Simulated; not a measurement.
`FCC=C=S` + `[SH][SnH3]` → `FC[S][SnH3]` + `C=C=S`  (substitution at a C–C bond)

Calculated with an electronic-structure code (gas phase, PBE0-D4/def2-TZVP geometries, no zero-point term in ΔE). CCSD(T)/CBS adds triple-zeta CCSD(T) − MP2 to the extrapolated MP2 energy (def2 sets, frozen cores). This one scheme is used for every species. Functionals use def2-TZVPP. B3LYP here is the variant with VWN-RPA as its local correlation; programs differ in this. Elements past krypton have def2 core potentials. For Sn outer-core shells are correlated without core-valence functions, which leaves a few kJ/mol of doubt a bond. Each species was taken in one conformer, which may not be the lowest.

(1) Is it downhill or uphill in electronic energy at CCSD(T)/CBS, and by how much? (An estimate is asked.)

(2) What do these levels give: PBE-D4, r2SCAN-D4, B3LYP-D4, ωB97X-V, r2SCAN, HF/def2-TZVPP, SCS-MP2/def2-TZVPP, CCSD/def2-TZVPP, CCSD(T)/def2-TZVPP, HF/def2-QZVPP, MP2/def2-QZVPP, CCSD/CBS(def2)? (An estimate is asked.)

Largest T1 diagnostic among the species: 0.017.

## Answers

(1) The program gave: Uphill: ΔE = +0.17 eV.

(2) The calculation gave: PBE-D4 0.15, r2SCAN-D4 0.16, B3LYP-D4 0.16, ωB97X-V 0.17, r2SCAN 0.16, HF/def2-TZVPP 0.26, SCS-MP2/def2-TZVPP 0.21, CCSD/def2-TZVPP 0.22, CCSD(T)/def2-TZVPP 0.20, HF/def2-QZVPP 0.26, MP2/def2-QZVPP 0.18, CCSD/CBS(def2) 0.18 eV.

In def2-TZVPP, CCSD(T) changes the Hartree–Fock value by −0.06 eV (the triples alone add −0.02 eV) and MP2 changes it by −0.06 eV. The D4 term adds −0.04 eV with B3LYP and −0.02 eV with PBE0; it sums over pairs of atoms, weighted by their polarisabilities, and B3LYP, whose exchange is more repulsive, gets the larger term.

Wall-clock times of runs on species here (5 to 9 atoms): PBE-D4/def2-TZVPP single point (4 runs), 0.65 to 3.5 s each on 2 to 4 threads; CCSD(T)/def2-QZVPP single point (2 runs), 18 to 40 s each on 2 to 4 threads, plus one NVIDIA H100 GPU for one of the runs. They ran on various AMD EPYC, Arm Neoverse and Intel Xeon processors (where recorded). Some hosts and some GPUs were shared with other jobs. The program was a development build.
